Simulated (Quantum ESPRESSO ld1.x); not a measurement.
The numbers below are computed, except where a source is named.
Problem. These are the eigenvalues of the occupied orbitals of an atom or ion with whole-number occupations (hartree). Level of theory: Dirac Kohn-Sham, revPBE, spin-unpolarised, spherical densities, point nucleus (ld1.x of Quantum ESPRESSO 7.5).

orbital  eigenvalue
1s1/2      -4258.36
2s1/2      -796.395
2p1/2      -767.720
2p3/2      -626.985
3s1/2      -202.080
3p1/2      -189.105
3p3/2      -156.676
3d3/2      -136.243
3d5/2      -129.668
4s1/2      -52.5412
4p1/2      -46.7060
4p3/2      -38.2516
4d3/2      -28.9917
4d5/2      -27.4378
4f5/2      -15.2733
4f7/2      -14.8684
5s1/2      -12.7553
5p1/2      -10.4945
5p3/2      -8.49379
5d3/2      -5.18953
5d5/2      -4.89135
6s1/2      -3.07628
6p1/2      -2.40002
6p3/2      -2.03732
5f5/2      -1.46663

Which element is it, and in what charge state? The configuration may be excited. Open shells, if any, fill j = l - 1/2 first.

Solution. Z = 92, uranium, charge +4: U4+ in [Rn] 5f2. The list shows which subshells hold electrons but not how many an open one holds; the 1s level, -4258.4 hartree, gives Z - s = 92.3 by -(Z - s)^2/2, which with screening and relativity narrows Z to a few neighbours, and the depths of the outer levels then fix element, charge and occupations together.

Cost: the run behind this took 0.97 s on one thread (processor not recorded).
